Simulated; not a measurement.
Removal energies from the actinium ion Ac5+, [Hg] 6p(1/2: 2, 3/2: 2), by Delta-SCF beside the eigenvalue of the level emptied. All-electron calculation, Dirac Kohn-Sham, BLYP, spin-unpolarised, spherical densities, finite nucleus; Fermi nuclear charge, rms radius of each element as measured or else 0.836 A^(1/3) + 0.57 fm. Program: a radial shooting solver on a logarithmic mesh with Libxc functionals. Sub-shells are occupied by j as written (lower j first in brackets).

removed from	final configuration	Delta-SCF (eV)	-eigenvalue (eV)
6p3/2	[Hg] 6p(1/2: 2, 3/2: 1)	67.432	61.540
6p1/2	[Hg] 6p(1/2: 1, 3/2: 2)	75.969	69.541
6s1/2	[Xe] 4f14 5d10 6s1 6p(1/2: 2, 3/2: 2)	92.769	85.812
5d5/2	[Xe] 4f14 5d(3/2: 4, 5/2: 5) 6s2 6p(1/2: 2, 3/2: 2)	134.83	124.88

Time and hardware: 5 timed runs behind this took 0.18 to 0.21 s of wall time each (median 0.19 s), on one thread (processor not recorded).
